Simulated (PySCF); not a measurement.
SiHFBr2, SMILES F[SiH](Br)Br. Heavy atoms are numbered as in [SiH:1]([F:2])([Br:3])[Br:4]. Hydrogens are named by the atom that carries them.

Geometry optimised at TPSSh-D3(BJ)/def2-SVP. This is a generated structure with no PubChem entry under its InChIKey; it may be hypothetical.

Level of theory: M06-2X/def2-TZVP run with PySCF.

ESP charges are fitted to the potential on shells at 1.4 to 2.0 van der Waals radii. Atomic charges (e), one atom of each kind:

```json
[
 {"atom": "Si1 (SiH)", "ESP fit": "0.03", "meta-Löwdin": "1.05", "Löwdin": "-0.43"},
 {"atom": "F2", "ESP fit": "-0.11", "meta-Löwdin": "-0.50", "Löwdin": "0.00"},
 {"atom": "Br3", "ESP fit": "-0.01", "meta-Löwdin": "-0.23", "Löwdin": "0.23"},
 {"atom": "H on Si1", "ESP fit": "0.10", "meta-Löwdin": "-0.09", "Löwdin": "-0.03"}
]
```

Question: Give the Mayer and Wiberg (Löwdin basis) orders of the bonds. (Estimate from the structure and the level; the computed values follow.)

Answer: 
```tsv
bond	Mayer	Wiberg
Si1–F2	1.10	1.71
Si1–Br3	1.21	1.84
Si1–Br4	1.21	1.84
Si1–H	0.94	0.93
```
